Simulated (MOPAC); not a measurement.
MOPAC input (PM7):

```
PM7 FORCE THERMO(298,298) PRECISE LET CHARGE=1 GEO-OK AUX(PRECISION=9) THREADS=1
BeCl

Be    0.00000000 1    0.00000000 1   -1.41065727 1
Cl   -0.00000000 1   -0.00000000 1    0.34127424 1
```

Output:

```
 *******************************************************************************
 **                                                                           **
 **                              MOPAC v23.2.5                                **
 **                                                                           **
 *******************************************************************************
 ** MOPAC's Digital Object Identifier: https://doi.org/10.5281/zenodo.6511958 **
 **                                                                           **
 ** Please cite the open-source release paper for use of this MOPAC version:  **
 ** J. E. Moussa and J. J. P. Stewart (2026)                                  **
 ** MOPAC: An open-source semiempirical molecular orbital program             **
 ** J. Open Source Softw., 11(119), 8025, https://doi.org/10.21105/joss.08025 **
 *******************************************************************************

                              PM7 CALCULATION RESULTS

 *******************************************************************************
 *  PM7        - The PM7 Hamiltonian to be used
 *  GEO-OK     - OVERRIDE INTERATOMIC DISTANCE AND OTHER SAFETY CHECKS
 *
 *
 *
 *                 CHARGE ON SYSTEM = +1
 *
 *
 *
 *  LET        - OVERRIDE SOME SAFETY CHECKS
 *  PRECISE    - TIGHTER CRITERIA TO BE USED
 *  FORCE      - FORCE CALCULATION SPECIFIED
 *  AUX        - OUTPUT AUXILIARY INFORMATION
 *  THERMO     - THERMODYNAMIC QUANTITIES TO BE CALCULATED
 *******************************************************************************
PM7 FORCE THERMO(298,298) PRECISE LET CHARGE=1 GEO-OK AUX(PRECISION=9) THREADS=1
 BeCl

   ATOM   CHEMICAL          X               Y               Z
  NUMBER   SYMBOL      (ANGSTROMS)     (ANGSTROMS)     (ANGSTROMS)

     1      Be          0.00000000  *   0.00000000  *  -1.41065727  *
     2      Cl         -0.00000000  *  -0.00000000  *   0.34127424  *

          CARTESIAN COORDINATES

    NO.       ATOM           X           Y           Z

     1        Be          0.0000      0.0000     -1.4107
     2        Cl         -0.0000     -0.0000      0.3413

 General Reference for PM7:
 "Optimization of Parameters for Semiempirical Methods VI: More Modifications to the
 NDDO Approximations and Re-optimization of Parameters", J. J. P. Stewart, J. Mol. Mod., 1:32, 19 (2013)
 https://link.springer.com/article/10.1007/s00894-012-1667-x

           Empirical Formula: Be Cl  =     2 atoms

      MOLECULAR POINT GROUP   :   C*v

      RHF CALCULATION, NO. OF DOUBLY OCCUPIED LEVELS = 4

          HEAT OF FORMATION =     216.716405 KCALS/MOLE

          CARTESIAN COORDINATE DERIVATIVES

   NUMBER  ATOM         X            Y            Z

     1      Be     -0.000721     0.000000     0.000000
     2      Cl      0.000721     0.000000     0.000000

 DIPOLE           X         Y         Z       TOTAL
 POINT-CHG.    -0.378     0.000     0.000     0.378
 HYBRID        -1.869     0.000     0.000     1.869
 SUM           -2.247     0.000     0.000     2.247

          GRADIENT NORM =   0.00102

          MOLECULAR WEIGHT =   44.47

          ROTATIONAL CONSTANTS IN CM(-1)

          A =    0.00000000   B =    0.76436265   C =    0.76436265

           PRINCIPAL MOMENTS OF INERTIA IN UNITS OF 10**(-40)*GRAM-CM**2

          A =        0.0000   B =       36.6223   C =       36.6223

          ORIENTATION OF MOLECULE IN FORCE CALCULATION

    NO.       ATOM         X         Y         Z

     1         Be      -1.3969    0.0000    0.0000
     2         Cl       0.3551    0.0000   -0.0000

    FIRST DERIVATIVES WILL BE USED IN THE CALCULATION OF SECOND DERIVATIVES

    FOR POINT-GROUP C*v  THERE ARE  84 UNIQUE SYMMETRY FUNCTIONS.

(To convert to Hartree/Bohr^2, multiply by (10^(-21) x N x a0^2)/(4.184 x 627.51) =  0.0642)

           FORCE MATRIX IN MILLIDYNES/ANGSTROM

                 Be  1      Cl  2
 ------------------------------
    Be    1   4.363372
    Cl    2   4.363372   4.363371

          HEAT OF FORMATION =     216.716405 KCALS/MOLE

          ZERO POINT ENERGY       1.451 KCAL/MOL

           NORMAL COORDINATE ANALYSIS (Total motion = 1 Angstrom)

   Root No.       1

                 1 Sig

                1015.2

           1    0.7973
           2   -0.0000
           3   -0.0000
           4   -0.2027
           5    0.0000
           6    0.0000

           MASS-WEIGHTED COORDINATE ANALYSIS (NORMAL COORDINATES)

   Root No.       1

                 1 Sig

                1015.2

           1    0.8929
           2   -0.0000
           3   -0.0000
           4   -0.4502
           5    0.0000
           6    0.0000

          DESCRIPTION OF VIBRATIONS

 VIBRATION          1    1Sig        ATOM PAIR     ENERGY CONTRIBUTION    RADIAL
 FREQUENCY          1015.21         Be1 -- Cl2        +100.0% (100.0%)    100.0%
 TRANSITION DIPOLE   4.7583
 TRAVEL (Ang.)       0.0961
 REDUCED MASS        7.1856
 EFFECTIVE MASS     12.9628
 FORCE CONSTANT      4.3634

      SYMMETRY NUMBER FOR POINT-GROUP C*v =  1

          SYSTEM IS A GROUND STATE

 BeCl

          MOLECULE IS LINEAR

          THERE ARE  1 GENUINE VIBRATIONS IN THIS SYSTEM
          THIS THERMODYNAMICS CALCULATION IS LIMITED TO
          MOLECULES WHICH HAVE NO INTERNAL ROTATIONS

                    CALCULATED THERMODYNAMIC PROPERTIES
                                          *
   TEMP. (K)   PARTITION FUNCTION   H.O.F.    ENTHALPY  HEAT CAPACITY ENTROPY
                                   KCAL/MOL   CAL/MOLE    CAL/K/MOL  CAL/K/MOL

 298.00  VIB.     0.1007D+01                    21.7432     0.3603     0.0878
         ROT.     0.2710D+03                   592.1869     1.9872    13.1195
         INT.     0.2730D+03                   613.9301     2.3475    13.2073
         TRA.     0.2867D+27                  1480.4672     4.9680    37.2999
         TOT.                      216.716    2094.3973     7.3155    50.5073

   *: NOTE: HEATS OF FORMATION ARE RELATIVE TO THE
            ELEMENTS IN THEIR STANDARD STATE AT 298K
              (=  Standard Enthalpy of Formation).

            Hvib:  Zero-point energy is not included.
                   frequencies of less than zero cm-1 are not included.
            Hrot = (3/2)RT
            Htra = (3/2)RT + pV = (5/2)RT

            Heat capacity is Cp, not Cv

          For more information, see: HTTP://OpenMOPAC.net/Manual/thermochemistry.html

           FORCE CONSTANT IN CARTESIAN COORDINATES (Millidynes/A)

    ATOM   CHEMICAL       X               Y               Z
   NUMBER   SYMBOL  FORCE CONSTANT  FORCE CONSTANT  FORCE CONSTANT

      1      Be        4.363372        0.000442        0.000442
      2      Cl        4.363372        0.000442        0.000442

 **********************
 *                    *
 * JOB ENDED NORMALLY *
 *                    *
 **********************

 == MOPAC DONE ==
```

The dipole moment of an ion depends on the origin.
